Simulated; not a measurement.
Task: The mean radii <r> (bohr) of the occupied orbitals of an atom or ion are listed with their occupations. Method: scalar-relativistic Kohn-Sham, r2SCAN, spin-polarised, spherical densities, finite nucleus; meta-GGA in the generalised Kohn-Sham scheme; Fermi nuclear charge, rms radius of each element as measured or else 0.836 A^(1/3) + 0.57 fm; computed with a radial shooting solver on a logarithmic mesh with Libxc functionals.

orbital  occ.      <r>
1s down     1  0.01181
1s up       1  0.01181
2s up       1  0.04949
2s down     1  0.04949
2p up       3  0.04751
2p down     3  0.04751
3s up       1   0.1280
3s down     1   0.1280
3p up       3   0.1345
3p down     3   0.1345
3d up       5   0.1232
3d down     5   0.1231
4s up       1   0.2746
4s down     1   0.2747
4p up       3   0.2999
4p down     3   0.2999
4d up       5   0.3100
4d down     5   0.3100
4f up       7   0.2995
4f down     7   0.2995
5s up       1   0.5581
5s down     1   0.5571
5p up       3   0.6326
5p down     3   0.6315
5d up       5   0.7269
5d down     5   0.7263
6s up       1    1.201
6s down     1    1.209
6p up       3    1.473
6p down     3    1.486
5f up       7   0.9903
5f down     4    1.002

Name the element and its charge. Open shells, if any, are filled with parallel spins first.

Result: Z = 101, mendelevium, charge +4: Md4+ in [Rn] 5f11. The 1s radius gives Z: for a bare nucleus <r> = (2 gamma + 1)/(2Z) with gamma = sqrt(1 - (Z/c)^2), 0.01164 bohr for Z = 101, and screening makes it slightly larger (0.01181 here). The occupations add up to 97, and the charge is Z minus that.

Timing: the calculation behind this took 0.42 s on one thread (processor not recorded).
